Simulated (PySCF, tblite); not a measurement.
Isomers of C6H16N2Si. Calculated harmonic vibrations of the isolated species, GFN2-xTB (tblite), most abundant isotopes, no scaling. Against measured fundamentals such values can be off by several per cent, at times by over 20. Modes of hydrogen on silicon can be 10 to 20 % off. One conformer each.

Electronic energies: PBE0/pcSseg-1 single points on the GFN2-xTB geometries (PySCF, gas phase).

| SMILES | electronic energy, lowest = 0 (kJ/mol) |
| --- | --- |
| CC(C)N1NCC[C@H]1[SiH3] | 78.8 |
| [SiH3]NNC1CCCCC1 | 0.0 |
| CN([SiH3])N1CCCCC1 | 36.7 |
| CCN([SiH3])/N=C\C(C)C | 71.0 |
| C=CCNN(C)[SiH](C)C | 56.9 |

How do GFN2-xTB zero-point energies change the relative energies?

```tsv
SMILES	ZPE (kJ/mol)	of it from modes above 1550 cm⁻¹	electronic (kJ/mol)	with ZPE, lowest = 0 (kJ/mol)	lowest mode (cm⁻¹)	rings
[SiH3]NNC1CCCCC1	562.6	275.0	0.0	0.0	47	1
CN([SiH3])N1CCCCC1	558.2	269.7	36.7	32.3	60	1
C=CCNN(C)[SiH](C)C	553.8	295.5	56.9	48.1	33	0
CCN([SiH3])/N=C\C(C)C	550.5	285.0	71.0	58.9	32	0
CC(C)N1NCC[C@H]1[SiH3]	556.3	275.2	78.8	72.5	53	1
```

The zero-point energies span 12.1 kJ/mol, from `CCN([SiH3])/N=C\C(C)C` to `[SiH3]NNC1CCCCC1`. The order is unchanged.

And how do the electronic energies of GFN2-xTB itself compare?

`[SiH3]NNC1CCCCC1` 19.5; `CN([SiH3])N1CCCCC1` 0.0; `C=CCNN(C)[SiH](C)C` 206.5; `CCN([SiH3])/N=C\C(C)C` 60.0; `CC(C)N1NCC[C@H]1[SiH3]` 110.0 kJ/mol, lowest = 0. Against the energies above, taken from the same isomer `[SiH3]NNC1CCCCC1`, the largest difference is 130.1 kJ/mol.

What do entropy and thermal enthalpy add at 298.15 K and 1 bar (rigid rotor, harmonic oscillator, one conformer each)?

| SMILES | point group | symmetry number | S (J/(mol K)) | H − H(0) (kJ/mol) | ZPE + H − H(0) − TS (kJ/mol) |
| --- | --- | --- | --- | --- | --- |
| [SiH3]NNC1CCCCC1 | C1 | 1 | 422.4 | 30.57 | 467.2 |
| CN([SiH3])N1CCCCC1 | C1 | 1 | 425.8 | 31.44 | 462.7 |
| C=CCNN(C)[SiH](C)C | C1 | 1 | 491.7 | 38.70 | 445.9 |
| CCN([SiH3])/N=C\C(C)C | C1 | 1 | 466.2 | 35.92 | 447.4 |
| CC(C)N1NCC[C@H]1[SiH3] | C1 | 1 | 434.7 | 32.65 | 459.3 |

Wall-clock times with 25 atoms in the input, where recorded: PBE0/pcSseg-1 NMR shielding in PySCF (5 runs), 53 s to 3 min each. They ran on one thread of Arm Neoverse N1 or Arm Neoverse V1 (where recorded). The times give a sense of scale. Some hosts were shared with other jobs.
